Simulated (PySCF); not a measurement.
Compound: C8H9N.
Numbering: `[CH2:1]=[c:2]1[cH:3][cH:4][c:5](=[CH2:6])[c:7]([NH2:8])[cH:9]1` (hydrogens: H10, H11 on C1; H12 on C3; H13 on C4; H14, H15 on C6; H16, H17 on N8; H18 on C9)

The calculation used PBE/def2-SV(P) geometry optimisation, gas phase in PySCF 2.14.0.

Question: Give the optimised bond lengths and angles.

Answer: 
```json
{"bond": "C1=C2", "length (pm)": "137.3"}
{"bond": "C2–C3", "length (pm)": "146.2"}
{"bond": "C3–C4", "length (pm)": "136.2"}
{"bond": "C4–C5", "length (pm)": "146.1"}
{"bond": "C5=C6", "length (pm)": "136.9"}
{"bond": "C5–C7", "length (pm)": "148.0"}
{"bond": "C7–N8", "length (pm)": "138.9"}
{"bond": "C7–C9", "length (pm)": "137.8"}
{"bond": "C2–C9", "length (pm)": "145.1"}
{"bond": "C1–H10", "length (pm)": "110.3"}
{"bond": "C1–H11", "length (pm)": "110.4"}
{"bond": "C3–H12", "length (pm)": "110.3"}
{"bond": "C4–H13", "length (pm)": "110.3"}
{"bond": "C6–H14", "length (pm)": "110.3"}
{"bond": "C6–H15", "length (pm)": "110.2"}
{"bond": "N8–H16, N8–H17", "length (pm)": "102.4"}
{"bond": "C9–H18", "length (pm)": "110.4"}
```

Bonds in one row agree within 1 pm and their mean is given. A selection of angles:
```json
{"angle": "C2–C1–H10", "degrees": "120.9"}
{"angle": "C2–C1–H11", "degrees": "121.4"}
{"angle": "H10–C1–H11", "degrees": "117.7"}
{"angle": "C1–C2–C3", "degrees": "120.8"}
{"angle": "C1–C2–C9", "degrees": "122.7"}
{"angle": "C3–C2–C9", "degrees": "116.5"}
{"angle": "C2–C3–C4", "degrees": "121.4"}
{"angle": "C2–C3–H12", "degrees": "118.2"}
{"angle": "C4–C3–H12", "degrees": "120.5"}
{"angle": "C3–C4–C5", "degrees": "122.5"}
{"angle": "C3–C4–H13", "degrees": "120.4"}
{"angle": "C5–C4–H13", "degrees": "117.1"}
{"angle": "C4–C5–C6", "degrees": "120.7"}
{"angle": "C4–C5–C7", "degrees": "116.5"}
{"angle": "C6–C5–C7", "degrees": "122.8"}
{"angle": "C5–C6–H14", "degrees": "120.6"}
{"angle": "C5–C6–H15", "degrees": "122.7"}
{"angle": "H14–C6–H15", "degrees": "116.6"}
{"angle": "C5–C7–N8", "degrees": "117.6"}
{"angle": "C5–C7–C9", "degrees": "120.0"}
{"angle": "N8–C7–C9", "degrees": "122.3"}
{"angle": "C7–N8–H16", "degrees": "115.5"}
{"angle": "H16–N8–H17", "degrees": "112.7"}
{"angle": "C7–C9–H18", "degrees": "119.2"}
{"angle": "C2–C9–C7", "degrees": "123.0"}
{"angle": "C2–C9–H18", "degrees": "117.8"}
{"angle": "H17–N8–C7", "degrees": "116.0"}
```

The 6-membered ring C2–C3–C4–C5–C7–C9 has internal angles of 116.5° to 123.0°; it is almost planar, 0.02 Å rms from its mean plane, widest ring torsion 4°. Of the pairs four or more bonds apart, H15···H17 is among the closest relative to their van der Waals radii: 2.08 Å, 87 % of the sum of Bondi's values. The C–C distances run from 1.362 Å (C3–C4, drawn aromatic) to 1.480 Å (C5–C7, drawn aromatic), a spread of 0.118 Å. N8 (nitrogen bonded to C and 2 H) is pyramidal (angles 116.0°, 115.5° and 112.7°, sum 344.2°, 0.26 Å off the plane of its three neighbours).

No frequency check.

Time and hardware: the PBE/def2-SV(P) geometry optimisation behind this (18 atoms in its input) took 69 s on one thread of Arm Neoverse V2, with a peak memory of 0.59 GiB. The host was shared with other jobs, which can slow a run.
